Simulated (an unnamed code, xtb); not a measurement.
One start, two levels: [GeI2]+ (intended: bonds Ge1–I2, Ge1–I3), all coordinates scaled by 0.88.

```xyz
3

Ge     0.2893     0.6133     0.6456
I      1.2530     0.0975    -1.3332
I     -1.5423    -0.7109     0.6876
```
Charge +1, spin multiplicity 2.

With GFN2-xTB (xtb) the first stationary point (minimum) lies 158.0 kJ/mol below the start; the intended bonds are there; point group C2v.

**Question.** What does PBE0/def2-TZVP with def2 ECPs, unrestricted as run in the unnamed code give from the same start?

**Answer.** The same connectivity: the first stationary point (minimum) lies 86.5 kJ/mol below the start; the intended bonds are there; point group C2v.
Distances (Å): Ge1–I2 2.445, Ge1–I3 2.445; angles (°): I2–Ge1–I3 122.5. Spin–orbit coupling is left out, which matters for heavy atoms.
GFN2-xTB: This xTB method has no spin polarisation; the multiplicity only sets the occupations.
PBE0: <S²> = 0.76. Bonds are judged by distance (1.2 times the sum of covalent radii, 1.32 for bridging hydrogen, 1.5 where pieces are held stiffly; atoms across a flat four-ring of two O, N, S or halogen bridges, and doubly bridged s-block atoms, are not joined).
